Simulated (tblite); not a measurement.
Compound: C5H9F2O2 (doublet state).
Geometry (GFN2-xTB, Å), atoms numbered from 1 in this order:
```xyz
18
C5H9F2O2 angstrom
C     -1.247   -1.399    1.680
C     -0.859   -0.583    0.523
C      0.675   -0.362    0.464
O      1.042    0.021   -0.841
C      2.433    0.167   -1.000
O     -1.550    0.664    0.609
C     -1.663    1.358   -0.542
F     -2.683    0.874   -1.311
F     -2.003    2.620   -0.240
H     -0.863   -2.393    1.783
H     -1.911   -0.990    2.413
H     -1.131   -1.086   -0.424
H      1.183   -1.296    0.741
H      0.948    0.416    1.191
H      2.596    0.453   -2.036
H      2.829    0.945   -0.336
H      2.954   -0.775   -0.791
H     -0.760    1.371   -1.176
```

Calculated harmonic vibrations of the isolated species, GFN2-xTB (tblite), most abundant isotopes, no scaling. Errors from tens to a few hundred cm⁻¹ against measured bands are possible. One conformer, not necessarily the lowest. Open shells enter through the occupations alone, without spin polarisation, and single modes of such species can be off by tens of per cent.

Harmonic wavenumbers (cm⁻¹): 32.6, 57.5, 73.7, 104.6, 139.0, 154.0, 216.7, 232.0, 300.1, 336.6, 406.4, 445.7, 469.6, 493.1, 536.1, 612.2, 887.5, 913.2, 959.6, 982.3, 1002.1, 1074.9, 1105.2, 1109.0, 1131.0, 1145.8, 1152.7, 1160.0, 1199.0, 1220.6, 1268.4, 1278.6, 1303.3, 1324.3, 1354.9, 1404.3, 1464.0, 1465.3, 1486.1, 2782.0, 2870.5, 2886.9, 2896.0, 2910.0, 2930.0, 3033.8, 3159.3, 3219.2.

A = 1961, B = 1072, C = 810.7 MHz; mass 139.057 u (most abundant isotopes); point group C1, symmetry number 1; spin multiplicity 2.

Question: Zero-point energy?

Answer: Half the sum of the wavenumbers: 29345 cm⁻¹ = 83.90 kcal/mol.

Question: Entropy at 273.15 K, 1 bar (ideal gas, RRHO, classical rotation)?

Answer: Translation 40.29, rotation 29.36, vibration 32.30, spin (R ln 2) 1.38: S = 103.3 cal/(mol K).

Question: And Cp and H(273.15 K) − H(0)?

Answer: Cp = 37.30 cal/(mol K), of which vibrations give 29.35 (their classical limit is 48 R = 95.4); H(273.15 K) − H(0) = 6.58 kcal/mol without the zero-point energy, 4.41 from vibrations.

Question: Which modes carry the vibrational entropy at 273.15 K?

Answer: 32.6 cm⁻¹: 5.49; 57.5 cm⁻¹: 4.37; 73.7 cm⁻¹: 3.88; 104.6 cm⁻¹: 3.20; 139.0 cm⁻¹: 2.65; 154.0 cm⁻¹: 2.46 cal/(mol K); the other 42 give 10.26 together.

Question: Blend soft modes into free rotors: weight 1/[1 + (100 cm⁻¹/ν̃)⁴] for the oscillator and the rest for a rotor with moment μB/(μ + B), μ = h/(8π²ν), B = 10⁻⁴⁴ kg m². What vibrational entropy results?

Answer: 28.89 cal/(mol K) in place of 32.30, which changes −T·S at 273.15 K by +0.93 kcal/mol.

Question: How do the functions run with temperature in this model?

Answer: 
```tsv
T (K)	S (cal/(mol K))	Cp (cal/(mol K))	H − H(0) (kcal/mol)	G − H(0) (kcal/mol)	ln q(vib)
150	84.6	26.3	2.67	-10.03	4.28
250	100.1	35.2	5.74	-19.29	7.44
298.15	106.7	39.6	7.54	-24.27	8.87
400	119.6	48.8	12.05	-35.81	11.78
600	142.3	63.1	23.32	-62.06	17.15
900	170.7	76.6	44.46	-109.15	24.52
```

q(vib) and H(0) count from the zero-point level.

Hindered rotation and anharmonicity are outside this model. Other conformers, if any are populated, would add a mixing term that is left out. The structure is chiral; the term R ln 2 for an equal mix with its mirror image is left out.

The GFN2-xTB harmonic vibrations run behind this (18 atoms in its input) took 0.51 s on one thread of Arm Neoverse V2, with a peak memory of 0.18 GiB. The host was shared with other jobs, which can slow a run.
